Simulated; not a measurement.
Species: neutral lawrencium. Configuration: [Rn] 5f14 7s2 6d1 (not the ground configuration). All-electron calculation, non-relativistic Kohn-Sham, PBE, spin-polarised, spherical densities, point nucleus; open shells are filled with parallel spins first (spin-orbit coupling, left out, can overturn this in heavy ions); relativity is left out, which matters for an element this heavy. Program: a radial shooting solver on a logarithmic mesh with Libxc functionals.

Local quantities along the radius. ELF = 1/(1 + alpha^2) is the electron localisation function; alpha = (tau - tau_W)/tau_unif compares the Pauli kinetic energy density with that of the uniform gas (summed over spins).

r (bohr)    ELF    alpha
0.001533  0.999  0.03152
0.002112  0.999  0.03703
0.002932  0.998  0.04654
0.00407   0.996  0.06394
0.005649  0.990  0.09918
0.00778   0.970   0.1771
0.0108    0.874   0.3803
0.01499   0.566   0.8758
0.02081   0.338    1.400
0.02889   0.492    1.016
0.03979   0.697   0.6596
0.05523   0.576   0.8576
0.07667   0.393    1.242
0.1064    0.623   0.7778
0.1466    0.540   0.9225
0.2035    0.399    1.228
0.2825    0.714   0.6324
0.3921    0.356    1.346
0.54      0.500    1.000
0.7496    0.661   0.7161
1.041     0.386    1.261
1.445     0.513   0.9744
1.989     0.466    1.070
2.762     0.127    2.623
3.834     0.427    1.159
5.322     0.824   0.4623
7.329     0.725   0.6155
10.17     0.184    2.108
14.12     0.002    20.66

On this mesh the ELF has minima near r = 0.021, 0.077, 0.17, 0.46, 1.0, 2.8 bohr, which separate the shells, and maxima near 0.040 (0.70), 0.12 (0.66), 0.28 (0.71), 0.64 (0.70), 1.7 (0.56), 5.3 (0.82).

Time and hardware: the run behind this needed 0.29 s of wall time on one thread of Arm Neoverse V2. The host was shared, so the time is rough.
